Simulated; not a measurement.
Results of a calculation; reference values are marked as such.
Problem. All-electron atom: Cf35+ in [Kr] 4d10 4f14 5s2 5p1. Code: a radial shooting solver on a logarithmic mesh with Libxc functionals. Model: scalar-relativistic Kohn-Sham, r2SCAN, spin-polarised, spherical densities, finite nucleus; open shells are filled with parallel spins first (spin-orbit coupling, left out, can overturn this in heavy ions); meta-GGA in the generalised Kohn-Sham scheme; Fermi nuclear charge, rms radius 5.84 fm (estimated from 0.836 A^(1/3) + 0.57 fm). Some entries of the table are withheld. Estimate them.

orbital,occ.,eigenvalue (hartree),<r> (bohr),<r^2> (bohr^2)
1s up,1,-5026.287,0.01240,0.0002179
1s down,1,-5026.263,0.01240,0.0002179
2s up,1,-998.1062,0.05196,0.003224
2s down,1,-998.1003,0.05196,0.003224
2p up,3,-817.4301,0.04933,0.002989
2p down,3,-817.4160,0.04933,0.002989
3s up,1,-287.3819,0.1340,0.02060
3s down,1,-287.3732,0.1340,0.02060
3p up,3,-237.7424,0.1397,0.02267
3p down,3,-237.7318,0.1397,0.02267
3d up,5,-198.8069,0.1275,0.01898
3d down,5,-198.7951,0.1275,0.01898
4s up,1,-104.4695,0.2864,0.09245
4s down,1,-104.4465,0.2864,0.09245
4p up,3,-88.05310,0.3096,0.1086
4p down,3,-88.03113,0.3095,0.1086
4d up,5,-72.99840,0.3177,0.1157
4d down,5,-72.97245,0.3176,0.1156
4f up,7,-57.77517,0.3041,0.1065
4f down,7,-57.74738,0.3039,0.1063
5s up,1,-50.41861,0.5445,0.3301
5s down,1,-50.23492,0.5434,0.3289
5p up,1,-44.28811,0.5909,0.3899
5p down,0,-44.08892,0.5905,0.3894
5d up,0,-38.15497,(1),0.4451
5d down,0,-37.97638,(2),0.4458
6s up,0,-29.79565,0.8898,0.8817
6s down,0,-29.75832,0.8909,0.8830

Solution. 
(1) 5d up <r> (bohr): 0.6293
(2) 5d down <r> (bohr): 0.6297

Run time: the calculation behind this took 0.26 s of wall time on one thread (processor not recorded).
